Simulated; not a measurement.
Reactions of `C#C[CH](O)[GeH3]`.

Gas-phase electronic energies from the program, PBE0-D4/def2-TZVP geometries. CBS: MP2 limit from def2 TZ/QZ plus the TZ coupled-cluster correction, frozen cores. This one scheme is used for every species. DFT in def2-TZVPP. def2 core potentials past Kr. For Ge, In, Sn outer-core shells are correlated without core-valence functions, which leaves a few kJ/mol of doubt a bond. Scalar relativity is left out up to krypton. Each species was taken in one conformer, which may not be the lowest.

| reaction | CCSD(T)/CBS(def2) (kJ/mol) |
| --- | --- |
| `C#C[CH](O)[GeH3]` + CH₃SH → `C[S][GeH3]` + `C#CCO` | ? |
| `C#C[CH](O)[GeH3]` → `C#CCO` + `[GeH2]` | 148 |
| `C#C[CH](O)[GeH3]` + `[SnH4]` → `C#[C][SnH3]` + `O[CH2][GeH3]` | -36 |
| `C#C[CH](O)[GeH3]` + `Cl[SiH2]Cl` → `Cl[SiH](Cl)[GeH3]` + `C#CCO` | -37 |
| `C#C[CH](O)[GeH3]` + HCl → `O[CH](Cl)[GeH3]` + `C#C` | 26 |
| `C#C[CH](O)[GeH3]` + `C[NH][InH2]` → `C[N]([GeH3])[InH2]` + `C#CCO` | -35 |
| `C#C[CH](O)[GeH3]` + `CC(F)(F)Cl` → `C[C](F)(F)[GeH3]` + `C#CC(O)Cl` | ? |

**Question.** Fill in the missing values. (Best estimate.)

**Answer.** The calculation gave: `C#C[CH](O)[GeH3]` + CH₃SH → `C[S][GeH3]` + `C#CCO`: -65.3 kJ/mol; `C#C[CH](O)[GeH3]` + `CC(F)(F)Cl` → `C[C](F)(F)[GeH3]` + `C#CC(O)Cl`: +16.0 kJ/mol.

Largest T1 diagnostic: 0.016, for `C[NH][InH2]`.

Wall-clock times of runs on species here: PBE0-D4/def2-TZVP vibrational analysis (16 runs), 1.5 s to 2.2 min each. They ran on 2 to 4 threads of various AMD EPYC, Arm Neoverse and Intel Xeon processors (where recorded), plus one NVIDIA H100 GPU for one of the runs. Some shared hosts and GPUs; development build.
